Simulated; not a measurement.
Relaxation of W(O)2F2 (intended: SMILES [O]=[W](=[O])([F])[F]; positions of O3 and F4 exchanged). Method: PBE0/def2-TZVP with def2 ECPs, restricted.

Input:
```yaml
crystal:
  periodic: [false, false, false]
  atoms:
    - { symbol: W, position_ang: [0.0893, -0.0256, 0.0248] }
    - { symbol: O, position_ang: [1.361, -0.4029, -1.0139] }
    - { symbol: O, position_ang: [-0.6204, 1.6141, -0.4063] }
    - { symbol: F, position_ang: [0.5108, -0.0398, 1.6558] }
    - { symbol: F, position_ang: [-1.3407, -1.1458, -0.2604] }
basis:
  gaussian: { orbitals: def2-TZVP }
hamiltonian:
  xc: pbe0
magnetization:
  spin_polarized: false
relax:
  f_tol: 0.004
  max_steps: 150
  escape_saddle: false
```

Output:

```
[...]
integrals: 0.07 GiB planned
1014 factors; their error is unknown
mean field: 0.66 GiB planned
mean field evaluation 1: about -11333.6057 eV, gradient 1.1e2 eV
mean field evaluation 2: about -11041.5105 eV, gradient 3.5e2 eV
mean field evaluation 4: about -11349.4311 eV, gradient 4.6e1 eV
mean field evaluation 8: about -11352.7331 eV, gradient 9.0e-1 eV
mean field evaluation 16: about -11352.7816 eV, gradient 1.8e-4 eV
mean field -11352.78155450 eV, -417.2070269363 hartree, gradient 4.9e-5 eV, S^2 0.000000; 0 other end points of the search recorded, 0 dependent functions left out
the calculation of the forces begins
reference -11352.78158318 eV, -417.2070279902 hartree; 24, 24 occupied and 140, 140 virtual orbitals, 1014 factors
relax step   1: F+E_penalty+E_count = -11352.78155450 eV  Δ(F+E_penalty+E_count) = +0.000e0 eV  max|allowed force component| = 8.785e0 eV/Å  Δτ_max = 0.0000 Å  (30 SCF iters, accepted)
these checks for a lower state are left out or cut short: starts, cluster_reference, orbital_swaps, neighbouring_geometries, increment
integrals: 0.07 GiB planned
1014 factors; their error is unknown
mean field: 0.66 GiB planned
mean field -11353.85783653 eV, -417.2465795711 hartree, gradient 1.1e-5 eV, S^2 0.000000; 0 other end points of the search recorded, 0 dependent functions left out
the calculation of the forces begins
reference -11353.85786521 eV, -417.2465806253 hartree; 24, 24 occupied and 140, 140 virtual orbitals, 1014 factors
relax step   2: F+E_penalty+E_count = -11353.85783653 eV  Δ(F+E_penalty+E_count) = -1.076e0 eV  max|allowed force component| = 1.272e0 eV/Å  Δτ_max = 0.1278 Å  (44 SCF iters, accepted)
these checks for a lower state are left out or cut short: starts, cluster_reference, orbital_swaps, neighbouring_geometries, increment
integrals: 0.07 GiB planned
1014 factors; their error is unknown
mean field: 0.66 GiB planned
mean field evaluation 32: about -11353.9035 eV, gradient 3.3e-5 eV
mean field -11353.90352626 eV, -417.2482586377 hartree, gradient 1.2e-5 eV, S^2 0.000000; 0 other end points of the search recorded, 0 dependent functions left out
the calculation of the forces begins
reference -11353.90355485 eV, -417.2482596883 hartree; 24, 24 occupied and 140, 140 virtual orbitals, 1014 factors
relax step   3: F+E_penalty+E_count = -11353.90352626 eV  Δ(F+E_penalty+E_count) = -4.569e-2 eV  max|allowed force component| = 1.722e-1 eV/Å  Δτ_max = 0.0632 Å  (39 SCF iters, accepted)
these checks for a lower state are left out or cut short: starts, cluster_reference, orbital_swaps, neighbouring_geometries, increment
integrals: 0.07 GiB planned
1014 factors; their error is unknown
mean field: 0.66 GiB planned
mean field -11353.90472563 eV, -417.2483027139 hartree, gradient 1.2e-5 eV, S^2 0.000000; 0 other end points of the search recorded, 0 dependent functions left out
the calculation of the forces begins
reference -11353.90475421 eV, -417.2483037643 hartree; 24, 24 occupied and 140, 140 virtual orbitals, 1014 factors
relax step   4: F+E_penalty+E_count = -11353.90472563 eV  Δ(F+E_penalty+E_count) = -1.199e-3 eV  max|allowed force component| = 3.477e-2 eV/Å  Δτ_max = 0.0100 Å  (33 SCF iters, accepted)
these checks for a lower state are left out or cut short: starts, cluster_reference, orbital_swaps, neighbouring_geometries, increment
integrals: 0.07 GiB planned
1014 factors; their error is unknown
mean field: 0.66 GiB planned
mean field -11353.90485552 eV, -417.2483074874 hartree, gradient 1.1e-5 eV, S^2 0.000000; 0 other end points of the search recorded, 0 dependent functions left out
the calculation of the forces begins
reference -11353.90488410 eV, -417.2483085376 hartree; 24, 24 occupied and 140, 140 virtual orbitals, 1014 factors
relax step   5: F+E_penalty+E_count = -11353.90485552 eV  Δ(F+E_penalty+E_count) = -1.299e-4 eV  max|allowed force component| = 1.097e-2 eV/Å  Δτ_max = 0.0039 Å  (35 SCF iters, accepted)
these checks for a lower state are left out or cut short: starts, cluster_reference, orbital_swaps, neighbouring_geometries, increment
integrals: 0.07 GiB planned
1014 factors; their error is unknown
mean field: 0.66 GiB planned
mean field -11353.90486771 eV, -417.2483079353 hartree, gradient 1.1e-5 eV, S^2 0.000000; 0 other end points of the search recorded, 0 dependent functions left out
the calculation of the forces begins
reference -11353.90489629 eV, -417.2483089856 hartree; 24, 24 occupied and 140, 140 virtual orbitals, 1014 factors
relax step   6: F+E_penalty+E_count = -11353.90486771 eV  Δ(F+E_penalty+E_count) = -1.219e-5 eV  max|allowed force component| = 6.438e-4 eV/Å  Δτ_max = 0.0014 Å  (35 SCF iters, accepted)
integrals: 0.07 GiB planned
1014 factors; their error is unknown
mean field: 0.66 GiB planned
mean field evaluation 64: about -11353.8500 eV, gradient 1.9e0 eV
mean field -11353.90486771 eV, -417.2483079353 hartree, gradient 2.1e-5 eV, S^2 0.000000; 1 other end points of the search recorded, 0 dependent functions left out
the calculation of the forces begins
reference -11353.90489629 eV, -417.2483089856 hartree; 24, 24 occupied and 140, 140 virtual orbitals, 1014 factors
Total energy: -11353.90489629 eV, -417.2483089856 hartree
Atom 0 at     0.001072     0.001625    -0.001929 Å, force     0.000388     0.000635    -0.000644 eV/Å
Atom 1 at     1.309090    -0.355036    -1.015508 Å, force    -0.000228    -0.000145     0.000309 eV/Å
Atom 2 at    -0.526158     1.556280    -0.414873 Å, force    -0.000065    -0.000365     0.000248 eV/Å
Atom 3 at     0.578118     0.003511     1.755233 Å, force     0.000136     0.000044     0.000215 eV/Å
Atom 4 at    -1.362122    -1.206381    -0.322924 Å, force    -0.000232    -0.000170    -0.000128 eV/Å
Dipole moment:    -0.136168    -0.208944     0.248818 e Å
```

Vibrations at the relaxed geometry, end of the output:

```
1014 factors; their error is unknown
mean field: 0.66 GiB planned
mean field evaluation 224: about -11353.8579 eV, gradient 1.9e-4 eV
mean field -11353.90482615 eV, -417.2483064078 hartree, gradient 2.1e-6 eV, S^2 0.000000; 0 other end points of the search recorded, 0 dependent functions left out
the calculation of the forces begins
reference -11353.90485470 eV, -417.2483074570 hartree; 24, 24 occupied and 140, 140 virtual orbitals, 1014 factors
Total energy: -11353.90486233 eV, -417.2483077373 hartree
Atom 0 at     0.001071     0.001625    -0.001929 Å, force     0.000326     0.000536    -0.001065 eV/Å
Atom 1 at     1.309090    -0.355036    -1.015508 Å, force    -0.000008    -0.000573     0.000393 eV/Å
Atom 2 at    -0.526158     1.556280    -0.414872 Å, force    -0.000406     0.000116     0.000506 eV/Å
Atom 3 at     0.578118     0.003511     1.755233 Å, force     0.000155     0.000080     0.000230 eV/Å
Atom 4 at    -1.362122    -1.206381    -0.322924 Å, force    -0.000066    -0.000159    -0.000065 eV/Å
Dipole moment:    -0.136168    -0.208945     0.248817 e Å
Vibrations: 183.19 229.59 262.73 266.55 362.05 712.66 715.78 1034.06 1080.13 cm⁻¹, zero-point energy 0.300460 eV
```

Outcome: the intended bonds are there; minimum. Spin–orbit coupling is left out, which matters for heavy atoms. Bonds are judged by distance (1.2 times the sum of covalent radii, 1.32 for bridging hydrogen, 1.5 where pieces are held stiffly; atoms across a flat four-ring of two O, N, S or halogen bridges, and doubly bridged s-block atoms, are not joined).
